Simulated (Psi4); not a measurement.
C₂H₆ClGa (SMILES [CH3][Ga]([CH3])[Cl]), singlet, at a GFN2-xTB geometry (such geometries of metal compounds can be far from the true shape).

Psi4 was given this input:
```
memory 2 GB

molecule {
0 1
  Ga   -0.23882611    0.10083400   -0.14092768
  C    -1.80146295   -1.21572828   -0.23393842
  H    -1.48974737   -2.11234972   -0.77670352
  H    -2.67761150   -0.79304802   -0.72665403
  H    -2.07741138   -1.52198383    0.77883123
  C    -0.06504875    2.00184560   -0.87573406
  H     0.73235088    2.03166984   -1.62340480
  H     0.21697965    2.67872738   -0.06457972
  H    -0.98796556    2.36112255   -1.33204575
  Cl    1.46388735   -0.61686449    0.86890290
}

set basis 6-31g**

energy('b3lyp')
print_variables()
```

Task: Predict the dipole moment from B3LYP/6-31G** (Psi4).

Result: 2.40 D

Task: Predict the nuclear repulsion energy from B3LYP/6-31G**.

Result: 340.7055 Eh

Task: What number of basis functions does B3LYP/6-31G** give?

Result: 114

Task: Predict the total energy from B3LYP/6-31G**.

Result: -2464.631372 Ha
